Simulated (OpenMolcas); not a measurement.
**Th3+ in a point-charge field**

Th3+ among 7 point charges of -0.5 e arranged as a pentagonal bipyramid (D5h), 2.64 Å from the ion, with the axial distance 3.142 Å. The active orbitals were held to one l.
```
   2.6400    0.0000    0.0000  -0.50
   0.8158    2.5108    0.0000  -0.50
  -2.1358    1.5518    0.0000  -0.50
  -2.1358   -1.5518    0.0000  -0.50
   0.8158   -2.5108    0.0000  -0.50
   0.0000    0.0000    3.1416  -0.50
   0.0000    0.0000   -3.1416  -0.50
```

| Property | Result |
| --- | --- |
| Program | OpenMolcas 26.06 |
| Method | CASSCF |
| Basis | ANO-RCC-VDZP [8s7p5d3f1g] |
| Scalar Hamiltonian | DKH2, point nucleus |
| Active space | 1 electron in 7 orbitals (5f) |
| State averaging | 2S+1 = 2 odd, 7 roots |
| Spin-orbit coupling | state interaction with AMFI integrals over the reference wave functions |

The lowest spin-free states, above the lowest:

```tsv
State	Degeneracy	E (cm-1)	Free-ion L (%)
2S+1 = 2	2	0.0	F (100)
2S+1 = 2	2	647.0	F (100)
2S+1 = 2	1	894.3	F (100)
2S+1 = 2	2	4595	F (100)
```

The lowest levels with spin-orbit coupling:

| E (cm-1) | Degeneracy | 2S+1 | J | |mJ| (%) | g |
| --- | --- | --- | --- | --- | --- |
| 0.0 | 2 | 2 | 2.55 | 3/2 (100) | 0.00 0.00 2.25 |
| 616.2 | 2 | 2 | 2.51 | 1/2 (100) | 0.65 2.59 2.59 |
| 781.5 | 2 | 2 | 3.30 | 5/2 (100) | 0.00 0.00 5.98 |
| 1498 | 2 | 2 | 3.47 | 3/2 (100) | 0.00 0.00 3.75 |
| 1777 | 2 | 2 | 3.49 | 1/2 (100) | 1.35 4.60 4.60 |
| 4669 | 2 | 2 | 2.75 | 5/2 (100) | 0.00 0.00 4.02 |
| 5569 | 2 | 2 | 3.50 | 7/2 (100) | 0.00 0.00 8.00 |

Powder χT (cm3 K/mol): 0.161 at 2 K, 0.169 at 10 K, 0.212 at 50 K, 0.265 at 100 K, 0.374 at 200 K, 0.488 at 300 K. The effective moment at 300 K is 2.828 √(χT) = 1.98 μB.

Hund's rules give f1 the level 2F5/2 with g = 0.857, so an isolated free-ion multiplet has χT = g² J(J+1) / 8 = 0.804 cm3 K/mol. The computed 0.488 at 300 K differs by -39 %, through the field's splitting, the mixing of terms and any other multiplet in reach.

This is an electrostatic model: the charges have no orbitals. An unlabelled pair can be two single states that coincide in this model. No measured value stands beside these numbers.

The OpenMolcas run behind this took 3.9 s of wall time on one thread (processor not recorded). Command: `OMP_NUM_THREADS=1 MOLCAS_MEM=2252 MOLCAS_PROJECT=a pymolcas a.inp > a.log`.
